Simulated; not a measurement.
Results of a calculation; reference values are marked as such.
Species: the magnesium ion Mg2+. Configuration: [Ne] (the NIST ground configuration). Level of theory: scalar-relativistic Kohn-Sham, SOGGA, spin-polarised, spherical densities, finite nucleus; Fermi nuclear charge, rms radius 3.057 fm (a radial shooting solver on a logarithmic mesh with Libxc functionals).

X-ray form factor f0, the Fourier transform of the density (f0(0) = 10):

sin(theta)/lambda (1/angstrom),f0 (electrons)
0.05,9.912
0.1,9.656
0.15,9.253
0.2,8.733
0.25,8.132
0.3,7.487
0.4,6.185
0.5,5.008
0.6,4.040
0.8,2.730
1,2.032
1.25,1.607
1.5,1.389
2,1.116

Cost: the run behind this took 0.09 s of wall time on one thread (processor not recorded).
